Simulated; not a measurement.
`C[CH](C)[Zn][F]` + `CC(C)(C)CO` → `O[CH2][Zn][F]` + `CC(C)C(C)(C)C`  (formal exchange of groups at a Zn–C bond)

Gas-phase electronic energies from the program, PBE0-D4/def2-TZVP geometries. CCSD(T)/CBS is the MP2 limit (def2-TZVPP, def2-QZVPP) plus CCSD(T) − MP2 in def2-TZVPP, frozen cores. DFT in def2-TZVPP. HSE06 is defined as in plane-wave codes. Scalar relativity is left out up to krypton. Each species was taken in one conformer, which may not be the lowest.

Question: Is it downhill or uphill in electronic energy at CCSD(T)/CBS, and by how much? (Estimate.)

Answer: The calculation gave: Uphill: ΔE = +22.8 kJ/mol.

Question: What do these levels give: revPBE-D4, r2SCAN0, HSE06, CAM-B3LYP, HF/def2-SVP, MP2/CBS(def2)? (An estimate is asked.)

Answer: Computed: revPBE-D4 18.3, r2SCAN0 28.1, HSE06 29.0, CAM-B3LYP 29.1, HF/def2-SVP 44.9, MP2/CBS(def2) 22.9 kJ/mol.

Largest T1 diagnostic among the species: 0.016.

Leaving LDA and LC-ωPBE aside and taking each functional with its dispersion term where it has one, the values, not all of them listed here, spread over 10.3 kJ/mol, from revPBE-D4 to B2PLYP. LDA lies −6.8 kJ/mol from PBE without D4. In def2-TZVPP, CCSD(T) changes the Hartree–Fock value by −11.1 kJ/mol (the triples alone add −1.3 kJ/mol) and MP2 by −11.1 kJ/mol. The D4 term adds −7.8 kJ/mol with B3LYP and −4.8 kJ/mol with PBE0; it sums over pairs of atoms, weighted by their polarisabilities, and B3LYP, whose exchange is more repulsive, gets the larger term.

B3LYP here is the variant with VWN-RPA as its local correlation; programs differ in this.

Wall-clock times of runs on species here (7 to 23 atoms): PBE0-D4/def2-TZVPP single point (4 runs), 1.5 to 6 s each on 2 to 8 threads, plus one NVIDIA H100 GPU for 2 of the runs; PBE0-D4/def2-TZVP vibrational analysis (2 runs), 55 s to 2.6 min each on 4 to 8 threads. They ran on various AMD EPYC and Arm Neoverse processors (where recorded). Some hosts and some GPUs were shared with other jobs. The program was a development build.
